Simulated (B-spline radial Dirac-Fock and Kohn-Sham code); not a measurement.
Widths and yields of inner-shell holes in Th⁵⁺

System: thorium as Th⁵⁺ in the configuration [Xe] 4f14 5d10 6s2 6p5.

The run's input, task.json:

```json
{"items": [{
  "Z": 90,
  "q": 5,
  "cfg": [[1, 0, 2], [2, 0, 2], [2, 1, 6], [3, 0, 2], [3, 1, 6], [3, 2, 10], [4, 0, 2], [4, 1, 6], [4, 2, 10], [4, 3, 14], [5, 0, 2], [5, 1, 6], [5, 2, 10], [6, 0, 2], [6, 1, 5]],
  "A": 232,
  "rrms": 5.7848,
  "do": ["binding", "quiet", "decay"],
  "holes": ["K", "L1", "L2", "L3", "M1", "M2", "M3", "M4", "M5", "N1", "N2", "N3", "N4", "N5", "N6", "N7"]
}]}
```

Command: `python xray_run.py task.json out`

Level of theory: independent-particle rates on relativistic LDA orbitals of the hole state (multipoles up to L = 3, Coulomb Auger matrix elements, transition energies from Dirac-Fock); a B-spline atomic structure program.

Partial widths are in eV. Coster-Kronig decay leaves a hole in the same principal shell; its rates are the weakest part of the model, often 1.5 to 2.5 times too large and more for N holes. Holes without an open Auger channel, or with an unreliable SCF state, are not listed.

```
hole  radiative   Auger  Coster-Kronig   total  fluorescence yield  lifetime (fs)
   K       83.2    1.98              0    85.1               0.977        0.00773
  L1       2.20    2.21           11.1    15.5               0.142         0.0424
  L2       3.79    3.09          0.841    7.73               0.491         0.0852
  L3       3.23    4.48              0    7.70               0.419         0.0854
  M1      0.101    1.58           17.4    19.1             0.00527         0.0345
  M2      0.110    1.69           12.4    14.2             0.00777         0.0464
  M3      0.122    2.30           7.98    10.4              0.0117         0.0632
  M4      0.154    3.13        0.00997    3.29              0.0467          0.200
  M5      0.143    3.33              0    3.48              0.0410          0.189
  N1    0.00547   0.388           9.50    9.89            0.000553         0.0665
  N2    0.00703   0.418           12.8    13.2            0.000533         0.0499
  N3    0.00499   0.471           7.31    7.79            0.000641         0.0845
  N4    0.00351   0.581           4.61    5.20            0.000676          0.127
  N5    0.00275   0.655           5.04    5.69            0.000482          0.116
  N6   9.57e-05  0.0663              0  0.0664             0.00144           9.92
  N7   8.75e-05  0.0615              0  0.0616             0.00142           10.7
```

Values without a named source are computed, but for edge energies of neutral atoms, which are taken from tables.
